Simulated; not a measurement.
Species: C$_{3}$H$_{9}$FGe (charge 0, singlet). SMILES: [CH3][Ge]([CH3])([CH3])[F]
Structure (B3LYP-D3(BJ)/def2-TZVP minimum search):
```
Ge
F 1 1.7710
C 1 1.9544 2 105.16
H 3 1.0897 1 110.08 2 -59.97
H 3 1.0897 4 108.81 1 -120.71
H 3 1.0911 4 108.73 5 -118.27
C 1 1.9544 2 105.16 3 120.00
H 7 1.0897 1 110.08 2 59.97
H 7 1.0897 8 108.81 1 120.71
H 7 1.0911 8 108.73 9 118.27
C 1 1.9544 2 105.16 7 120.00
H 11 1.0897 1 110.08 2 -59.97
H 11 1.0897 12 108.81 1 -120.71
H 11 1.0911 12 108.73 13 -118.27
```
Charge 0, spin multiplicity 1.

Quantity: atomisation energy, in kcal/mol. Terms: six Cartesian d functions in 6-31G* and its kin unless marked 5d; UHF or UKS for open shells; atomisation electronic, to ground-state atoms; no spin-orbit coupling; LANL2DZ with its own core potentials from Na on; non-relativistic; dispersion terms only where a functional's name holds one. Ab initio and DFT rows: single points at B3LYP-D3(BJ) geometries.

| level | program | atomisation energy (kcal/mol) |
|---|---|---|
| HF/3-21G | unnamed code | 943.2 |
| SVWN5/6-31G* | unnamed code | 1406.2 |
| B3LYP/STO-3G | unnamed code | 1524.7 |
| B3LYP/def2-SVP | unnamed code | 1235.3 |
| PBE0/6-31G* | unnamed code | 1239.1 |
| PBE0/6-31G* with LANL2DZ past Ar | unnamed code | 1236.9 |
| B3LYP-D3(BJ)/def2-TZVPD | unnamed code + dftd3 | 1244.5 |
| PBE0/def2-TZVPD | unnamed code | 1240.8 |
| wB97X-V/def2-TZVPD | unnamed code | 1249.3 |

No value to compare with is used here. The 6 habitual levels span 943.2 (HF/3-21G) to 1524.7 kcal/mol (B3LYP/STO-3G); B3LYP-D3(BJ)/def2-TZVPD gives 1244.5.

The levels are drawn from those run, B3LYP/6-31G* more often than the rest, none by its result; left out are runs that failed, that the program found above a lower state of the same kind, or whose <S^2> lies over 0.5 above the pure value.
